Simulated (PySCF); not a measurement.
Finite-field polarisability of Se⁺ (selenium, charge +1)

[Ar] 3d10 4s2 4p3, high-spin 4S determinant. All numbers are calculated (PySCF 2.14, a scalar-relativistic core potential, in aug-cc-pVQZ-PP with ECP10MDF). Frozen: 3s2 3p6 3d10. Energy changes in a uniform field (μhartree):

| axis | F (au) | HF | MP2 | CCSD | CCSD(T) |
| --- | --- | --- | --- | --- | --- |
| x | 0.0038 | -102.055 | -100.994 | -101.055 | -101.130 |
| x | 0.0076 | -408.335 | -404.095 | -404.338 | -404.641 |

Question: Derive α along x at CCSD(T) from the two fields.

Answer: With ΔE = −αF²/2 − γF⁴/24, α = −(16 ΔE(F) − ΔE(2F))/(6F²) = 14.01 bohr³.

Question: And the mean polarisability at each level?

Answer: HF 14.13, MP2 13.99, CCSD 14.00, CCSD(T) 14.01 bohr³.
